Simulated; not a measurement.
Nudged elastic band run: B9H2N9

Input:

```yaml
crystal:
  lattice:
    - [7.53, 0.0, 0.0]
    - [-3.765, 6.521171, 0.0]
    - [0.0, 0.0, 12.0]
  atoms:
    - { symbol: B, position: [-0.00693941, -0.00281707, 0.06948456] }
    - { symbol: "N", position: [0.21525437, 0.10827348, 0.06933331] }
    - { symbol: B, position: [-0.0069752, 0.33049069, 0.06973185] }
    - { symbol: "N", position: [0.2152466, 0.4415969, 0.06966467] }
    - { symbol: B, position: [-0.00693522, 0.66383857, 0.06948779] }
    - { symbol: "N", position: [0.21525926, 0.77493045, 0.06935142] }
    - { symbol: B, position: [0.32629789, -0.00287578, 0.06948094] }
    - { symbol: "N", position: [0.54856191, 0.10825818, 0.06979154] }
    - { symbol: B, position: [0.32634269, 0.33047342, 0.06957704] }
    - { symbol: "N", position: [0.5485896, 0.44161708, 0.0696886] }
    - { symbol: B, position: [0.32634313, 0.66381608, 0.06958674] }
    - { symbol: "N", position: [0.54859102, 0.77492336, 0.0696941] }
    - { symbol: B, position: [0.65969831, -0.00283911, 0.06974136] }
    - { symbol: "N", position: [0.88191839, 0.10826528, 0.06973008] }
    - { symbol: B, position: [0.65970118, 0.33048963, 0.06974127] }
    - { symbol: "N", position: [0.88192057, 0.441613, 0.06973553] }
    - { symbol: B, position: [0.65972761, 0.66383822, 0.06957077] }
    - { symbol: "N", position: [0.88196546, 0.7749611, 0.06941375] }
    - { symbol: H, position: [1.02121179, 0.84529324, 0.31690905] }
    - { symbol: H, position: [1.13384024, 0.90199099, 0.33028502] }
basis:
  ecutwfc: 420.0
kpoints:
  mp_grid: { grid: [2, 2, 1] }
hamiltonian:
  xc: pbe
  dispersion: d3bj
scf:
  occupations: { method: gaussian, width: 0.05 }
  lower_state_search: "off"
neb:
  images: 5
  f_tol: 0.05
  initial_path: idpp
  max_iterations: 18
  optimiser: fire
  spring: 1.0
  final_atoms:
    - { symbol: B, position: [0.0066349, 0.00770878, 0.04597069] }
    - { symbol: "N", position: [0.23369925, 0.12538291, 0.07703915] }
    - { symbol: B, position: [0.00875909, 0.34399078, 0.08306458] }
    - { symbol: "N", position: [0.23194283, 0.45832736, 0.08130064] }
    - { symbol: B, position: [0.01333104, 0.67715156, 0.09815757] }
    - { symbol: "N", position: [0.23181758, 0.79167364, 0.08905648] }
    - { symbol: B, position: [0.34332156, 0.01688029, 0.08671685] }
    - { symbol: "N", position: [0.56591019, 0.12626432, 0.09230014] }
    - { symbol: B, position: [0.34079581, 0.34399543, 0.08305568] }
    - { symbol: "N", position: [0.56471224, 0.45855004, 0.09332331] }
    - { symbol: B, position: [0.34234872, 0.67914952, 0.08560962] }
    - { symbol: "N", position: [0.56540764, 0.79167308, 0.0890537] }
    - { symbol: B, position: [0.67911641, 0.01687962, 0.08672048] }
    - { symbol: "N", position: [0.89724124, 0.12537787, 0.07704696] }
    - { symbol: B, position: [0.67637537, 0.34719114, 0.09356753] }
    - { symbol: "N", position: [0.8993977, 0.45854729, 0.09333572] }
    - { symbol: B, position: [0.66936893, 0.67715188, 0.09814696] }
    - { symbol: "N", position: [0.89992072, 0.79428749, 0.11725123] }
    - { symbol: H, position: [0.92591532, 0.8463029, 0.19847237] }
    - { symbol: H, position: [0.97805771, 0.95055154, -0.05168972] }
  order_check: false
```

Command:

```bash
$ dft run input.yaml --threads 1 --pin off --max-ram 3072MiB --backend cpu --events-out ev --progress --plain --runs-dir out
```

Output, in part (warnings, iteration lines):

```
NEB end point (image 0): max|allowed force component| = 2.599e-2 eV/Å (the criterion of neb.relax_end_points is 1.000e-2)
NEB end point (image 6): max|allowed force component| = 2.098e-2 eV/Å (the criterion of neb.relax_end_points is 1.000e-2)
NEB iter   1: max|band force component| = 6.475e0 eV/Å  barrier→ = 16.4624 eV  barrier← = 15.0423 eV  Δτ_max = 0.1170 Å  (62 SCF iters)
NEB iter   2: max|band force component| = 4.685e0 eV/Å  barrier→ = 13.5716 eV  barrier← = 12.1515 eV  Δτ_max = 0.1877 Å  (47 SCF iters)
NEB iter   3: max|band force component| = 6.157e0 eV/Å  barrier→ = 10.7553 eV  barrier← = 9.3352 eV  Δτ_max = 0.1024 Å  (46 SCF iters)
NEB iter   4: max|band force component| = 4.030e0 eV/Å  barrier→ = 9.7599 eV  barrier← = 8.3398 eV  Δτ_max = 0.0696 Å  (40 SCF iters)
NEB iter   5: max|band force component| = 3.608e0 eV/Å  barrier→ = 9.1717 eV  barrier← = 7.7515 eV  Δτ_max = 0.1174 Å  (37 SCF iters)
NEB iter   6: max|band force component| = 3.742e0 eV/Å  barrier→ = 8.2344 eV  barrier← = 6.8143 eV  Δτ_max = 0.1645 Å  (38 SCF iters)
NEB iter   7: max|band force component| = 6.241e0 eV/Å  barrier→ = 7.1409 eV  barrier← = 5.7208 eV  Δτ_max = 0.1145 Å  (39 SCF iters)
NEB iter   8: max|band force component| = 2.238e0 eV/Å  barrier→ = 6.9548 eV  barrier← = 5.5347 eV  Δτ_max = 0.0334 Å  (34 SCF iters)
NEB iter   9: max|band force component| = 1.796e0 eV/Å  barrier→ = 6.8380 eV  barrier← = 5.4178 eV  Δτ_max = 0.0604 Å  (31 SCF iters)
NEB iter  10: max|band force component| = 1.511e0 eV/Å  barrier→ = 6.6748 eV  barrier← = 5.2546 eV  Δτ_max = 0.0242 Å  (34 SCF iters)
NEB iter  11: max|band force component| = 9.675e-1 eV/Å  barrier→ = 6.6301 eV  barrier← = 5.2099 eV  Δτ_max = 0.0295 Å  (30 SCF iters)
NEB iter  12: max|band force component| = 1.100e0 eV/Å  barrier→ = 6.5605 eV  barrier← = 5.1404 eV  Δτ_max = 0.0415 Å  (32 SCF iters)
NEB iter  13: max|band force component| = 9.958e-1 eV/Å  barrier→ = 6.4911 eV  barrier← = 5.0709 eV  Δτ_max = 0.0511 Å  (33 SCF iters)
NEB iter  14: max|band force component| = 5.640e-1 eV/Å  barrier→ = 6.4427 eV  barrier← = 5.0226 eV  Δτ_max = 0.0573 Å  (35 SCF iters)
NEB iter  15: max|band force component| = 1.233e0 eV/Å  barrier→ = 6.4195 eV  barrier← = 4.9993 eV  Δτ_max = 0.0585 Å  (36 SCF iters)
NEB iter  16: max|band force component| = 7.969e-1 eV/Å  barrier→ = 6.3984 eV  barrier← = 4.9782 eV  Δτ_max = 0.0640 Å  (35 SCF iters)
NEB iter  17: max|band force component| = 1.025e0 eV/Å  barrier→ = 6.3247 eV  barrier← = 4.9046 eV  Δτ_max = 0.0210 Å  (36 SCF iters)
NEB iter  18: max|band force component| = 9.413e-1 eV/Å  barrier→ = 6.2779 eV  barrier← = 4.8577 eV  Δτ_max = 0.0351 Å  (30 SCF iters)
Error: NEB band did not converge after 18 iterations: max|band force component| = 9.41e-1 eV/Å (threshold 5.0e-2); raise `neb.max_iterations` in a new run, which can start from the last band evaluated (`neb.initial_path`, with `crystal.atoms` and `neb.final_atoms` set to its first and last images), …
```

It did not converge within its limit. The band didn't meet its force threshold, so its energies are provisional: the largest band force was still 0.94 eV/Å, and over the last iterations the top moved between 6.28 and 6.40 eV. Limits of this set-up: slab without dipole correction.

Final band (atoms are numbered from 1 in the order of the input):

```json
{"image": "0", "path coordinate (Å)": "0.00", "energy (eV)": "0.00", "H19–H20 (Å)": "0.75", "B1–H20 (Å)": "3.49", "N18–H19 (Å)": "3.11"}
{"image": "1", "path coordinate (Å)": "1.22", "energy (eV)": "0.06", "H19–H20 (Å)": "0.75", "B1–H20 (Å)": "2.71", "N18–H19 (Å)": "2.79"}
{"image": "2", "path coordinate (Å)": "2.46", "energy (eV)": "0.59", "H19–H20 (Å)": "0.75", "B1–H20 (Å)": "1.87", "N18–H19 (Å)": "2.66"}
{"image": "3", "path coordinate (Å)": "3.75", "energy (eV)": "6.28", "H19–H20 (Å)": "1.09", "B1–H20 (Å)": "1.47", "N18–H19 (Å)": "1.96"}
{"image": "4", "path coordinate (Å)": "5.01", "energy (eV)": "4.98", "H19–H20 (Å)": "1.64", "B1–H20 (Å)": "1.12", "N18–H19 (Å)": "1.07"}
{"image": "5", "path coordinate (Å)": "6.15", "energy (eV)": "2.09", "H19–H20 (Å)": "2.67", "B1–H20 (Å)": "1.18", "N18–H19 (Å)": "1.01"}
{"image": "6", "path coordinate (Å)": "7.29", "energy (eV)": "1.42", "H19–H20 (Å)": "3.08", "B1–H20 (Å)": "1.23", "N18–H19 (Å)": "1.03"}
```

The run took 9.1 min on 1 CPU thread of a shared host.
